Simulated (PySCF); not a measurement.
HS, charge -1, singlet, geometry from GFN2-xTB (a state made from the parent by changing its charge) (in this run its highest filled SCF level lies above zero, so its values depend strongly on the basis, on diffuse functions most of all). Base run: PySCF with B3LYP/cc-pVTZ.

The PySCF input:
```python
from pyscf import gto, scf, dft

mol = gto.M(
    atom='''
S    -0.000000   -0.000000   -0.078642
H     0.000000    0.000000    1.258277
''',
    basis='cc-pvtz',
    charge=-1,
    spin=0,
    verbose=4,
    symmetry=True,
)

mf = dft.RKS(mol)
mf.xc = 'b3lyp'
mf.kernel()
mf.analyze()
```

Variants of this job, named by their change:

```csv
change,ΔE vs base (eV),point group used,SCF cycles
base,0.00,Coov,7
symmetry = off,0.00,C1,7
symmetry_subgroup = C2v,0.00,C2v,7
```
